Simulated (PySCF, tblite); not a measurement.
Species: C₂H₅F₃OSi.
Atom-mapped SMILES: `[F:1][SiH2:2][O:3][CH2:4][CH:5]([F:6])[F:7]` (hydrogens: H8, H9 on Si2; H10, H11 on C4; H12 on C5)

Cartesian coordinates in Å at the GFN2-xTB level; atoms count from 1:
```xyz
12
C2H5F3OSi angstrom
F      2.7924   -0.6725   -0.6518
Si     2.0534    0.4621    0.2177
O      0.4797    0.4545   -0.1505
C     -0.4877   -0.5377   -0.0348
C     -1.8640    0.0972   -0.2202
F     -2.7734   -0.8375   -0.5819
F     -2.3136    0.6305    0.9384
H      2.4298    1.7611   -0.2824
H      2.3402    0.0705    1.5862
H     -0.3523   -1.2981   -0.8129
H     -0.4494   -1.0224    0.9466
H     -1.8539    0.8916   -0.9805
```

The calculation used CAM-B3LYP/def2-SVPD in PySCF (dipole) on a GFN2-xTB geometry, gas phase.

Take the most abundant isotopes and a rigid rotor. The values belong to one conformer with, in the numbering `[F:1][SiH2:2][O:3][CH2:4][CH:5]([F:6])[F:7]`, F1–Si2–O3–C4 60°, Si2–O3–C4–C5 167°, O3–C4–C5–F6 159°.

Question: What are A, B and C (cm⁻¹)?

Answer: Ia = 86.06, Ib = 591.29, Ic = 652.19 u·Å²; 505379 MHz·u·Å²/I gives 5872, 854.7 and 774.9 MHz, that is A = 0.19588, B = 0.02851, C = 0.02585 cm⁻¹.

Question: Classify the top.

Answer: A near-prolate asymmetric top. Ray's parameter κ = (2B − A − C)/(A − C) = -0.969; −1 is the prolate and +1 the oblate limit.

Question: Is it planar, by Δ = Ic − Ia − Ib?

Answer: Not planar: Δ = Ic − Ia − Ib = -25.16 u·Å². For a rigid frame Δ = −2 Σ m c², so Σ m c² = 12.58 u·Å² lies off the ab plane: 7.10 from hydrogen and 5.48 from heavier atoms. The atom farthest from that plane is 1.39 Å away.

Question: Where do the levels up to J = 4 lie, in MHz?

Answer: Above 0(0,0):
J = 1: 1(0,1) 1630, 1(1,1) 6647, 1(1,0) 6727
J = 2: 2(0,2) 4888, 2(1,2) 9827, 2(1,1) 10066, 2(2,1) 25120, 2(2,0) 25120
J = 3: 3(0,3) 9773, 3(1,3) 14595, 3(1,2) 15074, 3(2,2) 30008, 3(2,1) 30013, 3(3,1) 55297, 3(3,0) 55297
J = 4: 4(0,4) 16282, 4(1,4) 20952, 4(1,3) 21750, 4(2,3) 36526, 4(2,2) 36540, 4(3,2) 61818, 4(3,1) 61818, 4(4,1) 97220, 4(4,0) 97220
Those of J = 1 are B + C, A + C and A + B.

Question: Predict some low-J microwave lines.

Answer: The dipole components are |μa| = 1.15 D, |μb| = 0.60 D, |μc| = 0.04 D. The squared components, which scale the intensities, stand as 1.00 : 0.27 : 0.00 (a : b : c). Some lines, for components of 0.1 D or more:

```json
{"type": "a", "branch": "R", "J(Ka,Kc)": "1(0,1) ← 0(0,0)", "MHz": "1630", "lower level (cm⁻¹)": "0.000"}
{"type": "a", "branch": "R", "J(Ka,Kc)": "2(1,2) ← 1(1,1)", "MHz": "3179", "lower level (cm⁻¹)": "0.222"}
{"type": "a", "branch": "R", "J(Ka,Kc)": "2(0,2) ← 1(0,1)", "MHz": "3258", "lower level (cm⁻¹)": "0.054"}
{"type": "a", "branch": "R", "J(Ka,Kc)": "2(1,1) ← 1(1,0)", "MHz": "3339", "lower level (cm⁻¹)": "0.224"}
{"type": "b", "branch": "Q", "J(Ka,Kc)": "1(1,0) ← 1(0,1)", "MHz": "5098", "lower level (cm⁻¹)": "0.054"}
{"type": "b", "branch": "Q", "J(Ka,Kc)": "2(1,1) ← 2(0,2)", "MHz": "5178", "lower level (cm⁻¹)": "0.163"}
{"type": "b", "branch": "R", "J(Ka,Kc)": "1(1,1) ← 0(0,0)", "MHz": "6647", "lower level (cm⁻¹)": "0.000"}
{"type": "b", "branch": "R", "J(Ka,Kc)": "2(1,2) ← 1(0,1)", "MHz": "8197", "lower level (cm⁻¹)": "0.054"}
{"type": "b", "branch": "Q", "J(Ka,Kc)": "2(2,0) ← 2(1,1)", "MHz": "15054", "lower level (cm⁻¹)": "0.336"}
{"type": "b", "branch": "Q", "J(Ka,Kc)": "2(2,1) ← 2(1,2)", "MHz": "15293", "lower level (cm⁻¹)": "0.328"}
{"type": "b", "branch": "R", "J(Ka,Kc)": "2(2,1) ← 1(1,0)", "MHz": "18392", "lower level (cm⁻¹)": "0.224"}
{"type": "b", "branch": "R", "J(Ka,Kc)": "2(2,0) ← 1(1,1)", "MHz": "18473", "lower level (cm⁻¹)": "0.222"}
```

Question: Estimate the classical rotational partition function at 50 K, 200 K and 500 K.

Answer: Point group C1, symmetry number σ = 1; q = (√π/σ)·√((kT/h)³/(ABC)), k/h = 20836.6 MHz/K: 30200 at 50 K, 242000 at 200 K, 956000 at 500 K.

Its lowest GFN2-xTB frequency is 7 cm⁻¹, too small to tell a flat minimum from a shallow saddle. No vibrational averaging or centrifugal distortion is included, and the geometry carries the error of its method.

Wall-clock times with 12 atoms in the input: TDDFT CAM-B3LYP/def2-SVPD in PySCF, 72 s, on one thread of Arm Neoverse N1. The hosts were shared with other jobs.
